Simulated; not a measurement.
The numbers below are computed, except where a source is named.
Species: Np. Configuration: [Hg] 5f4 6p5.75 6d1 7s2 7d0.25 (fractional occupations, a model configuration). Level of theory: Dirac Kohn-Sham, PBEsol, spin-unpolarised, spherical densities, finite nucleus; open shells fill j = l - 1/2 first; Fermi nuclear charge, rms radius 5.7436 fm (a radial shooting solver on a logarithmic mesh with Libxc functionals).

Normalised radial functions P(r) = r R(r) (large component), r in bohr:

r	6p1/2	6d3/2
0.001131	0.0127	0.0000
0.001648	0.0181	0.0001
0.0024	0.0261	0.0001
0.003468	0.0379	0.0003
0.005051	0.0559	0.0007
0.007356	0.0819	0.0018
0.01063	0.1155	0.0043
0.01548	0.1533	0.0102
0.02255	0.1769	0.0230
0.03257	0.1515	0.0470
0.04744	0.0366	0.0852
0.0691	-0.1490	0.1233
0.09984	-0.2436	0.1165
0.1454	-0.0435	0.0121
0.2118	0.3024	-0.1447
0.306	0.2042	-0.1542
0.4457	-0.3613	0.0835
0.6491	-0.3966	0.2825
0.9378	0.3808	0.0995
1.366	0.9324	-0.3353
1.989	0.6927	-0.6112
2.874	0.2510	-0.5787
4.186	0.0414	-0.3728
6.097	0.0025	-0.1561
8.809	0.0000	-0.0397
12.83	0.0000	-0.0050
18.69	0.0000	-0.0003
27	0.0000	0.0000
39.32	0.0000	0.0000
57.27	0.0000	0.0000

6p1/2: eigenvalue -32.814 eV, 4 radial nodes at r = 0.0514, 0.152, 0.354, 0.800 bohr, <r> = 1.61 bohr, 90 % of the charge inside 2.31 bohr. 6d3/2: eigenvalue -3.886 eV, 3 radial nodes at r = 0.150, 0.400, 1.03 bohr, <r> = 2.98 bohr, 90 % of the charge inside 4.65 bohr.

Empty levels of this run are not shown, since the potential may be unsettled where no density lies.

The run behind this took 0.46 s of wall time on one thread (processor not recorded).
